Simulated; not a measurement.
`B[BH][GeH3]` + `[CH3][In]([F])[Cl]` → `[F][In]([Cl])[GeH3]` + `BBC` at 700 K and 1 bar (redistribution).

Computed with an electronic-structure code on PBE0-D4/def2-TZVP structures; ΔE is electronic, products minus reactants. CBS: MP2 limit from def2 TZ/QZ plus the TZ coupled-cluster correction, frozen cores. def2 core potentials past Kr. For Ge, In outer-core shells are correlated without core-valence functions, which leaves a few kJ/mol of doubt a bond. Scalar relativity is left out up to krypton.

```json
{"species": "`B[BH][GeH3]`", "CCSD(T)/CBS energy (Eh)": "-2129.23902", "H − E (kJ/mol)": "212.0", "S (J/(mol·K))": "430.8"}
{"species": "`[CH3][In]([F])[Cl]`", "CCSD(T)/CBS energy (Eh)": "-789.33016", "H − E (kJ/mol)": "163.8", "S (J/(mol·K))": "455.6"}
{"species": "`[F][In]([Cl])[GeH3]`", "CCSD(T)/CBS energy (Eh)": "-2827.39267", "H − E (kJ/mol)": "139.1", "S (J/(mol·K))": "499.5"}
{"species": "`BBC`", "CCSD(T)/CBS energy (Eh)": "-91.20122", "H − E (kJ/mol)": "237.7", "S (J/(mol·K))": "381.9"}
```

H − E and S are ideal-gas, rigid-rotor, harmonic terms from PBE0-D4/def2-TZVP, for one conformer and one mirror image of each species. 1 Eh = 2625.50 kJ/mol, R = 8.31446 J/(mol·K).

Task: By hand: ΔE, ΔH, ΔS and ΔG.

Result: ΔE = (-2827.39267) + (-91.20122) − (-2129.23902) − (-789.33016) = -0.02471 Eh = -64.9 kJ/mol. Δ(H − E) = 139.1 + 237.7 − 212.0 − 163.8 = 1.0, so ΔH = -63.9 kJ/mol. ΔS = 499.5 + 381.9 − 430.8 − 455.6 = -5.0 J/(mol·K). ΔG = -63.9 − 700 × (-5.0)/1000 = -60.4 kJ/mol.

Task: By hand: the equilibrium constant, and the temperature at which ΔG would vanish if ΔH and ΔS stayed fixed.

Result: log₁₀ K = −ΔG/(RT ln 10) = 4.5. ΔG = 0 at ΔH/ΔS = 12780 K, far beyond where these terms or the molecules hold.

The number of gas molecules stays the same, so ΔS is small and ΔH decides. A doubt of 5 kJ/mol in ΔE shifts log₁₀ K by 0.4 here. Other conformers and mirror images would add mixing entropy, several J/(mol·K) or more a flexible species. Modes under 60 cm⁻¹, often nearly free rotors, make the harmonic entropy too high. These are equilibria of isolated gas molecules and say nothing of rates. Largest T1 diagnostic: 0.014 (customary marks: 0.02 for closed shells, 0.045 for open ones).

Wall times of runs on species here (7 to 9 atoms): PBE0-D4/def2-TZVP relaxation (4 runs), 13 to 36 s each; PBE0-D4/def2-TZVP vibrational analysis (4 runs), 63 s to 2 min each. They ran on 2 to 4 threads of AMD EPYC 7B13 or Arm Neoverse V1 (where recorded). Some hosts were shared, and the program was a development build.
